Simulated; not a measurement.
Results of a calculation; reference values are marked as such.
All-electron atom: Cr in [Ar] 3d5 4s1. Level of theory: non-relativistic Kohn-Sham, LDA (Slater exchange, Perdew-Wang correlation), spin-unpolarised, spherical densities, point nucleus (a radial shooting solver on a logarithmic mesh with Libxc functionals).

Radial electron density D(r) = 4 pi r^2 rho(r):

r (bohr),D(r) (e/bohr)
0.004158,1.651
0.005458,2.673
0.007164,4.243
0.009403,6.567
0.01234,9.831
0.01633,14.23
0.02144,19.24
0.02814,24.17
0.03693,27.68
0.04887,28.36
0.06414,25.95
0.08419,22.67
0.1105,22.27
0.1451,26.36
0.1919,30.95
0.2519,28.79
0.3307,19.52
0.434,11.52
0.5743,11.07
0.7538,13.27
0.9894,11.38
1.299,6.609
1.705,2.995
2.255,1.385
2.96,0.7732
3.886,0.3999
5.1,0.1508
6.749,0.03336
8.858,0.004043
11.63,0.0002218

D(r) has 3 maxima, at r = 0.0447, 0.206, 0.778 bohr, and minima at 0.0996, 0.501 bohr, inside which lie 2.14, 10.57 electrons.

Run time: the calculation behind this needed 0.06 s of wall time on one thread (processor not recorded).
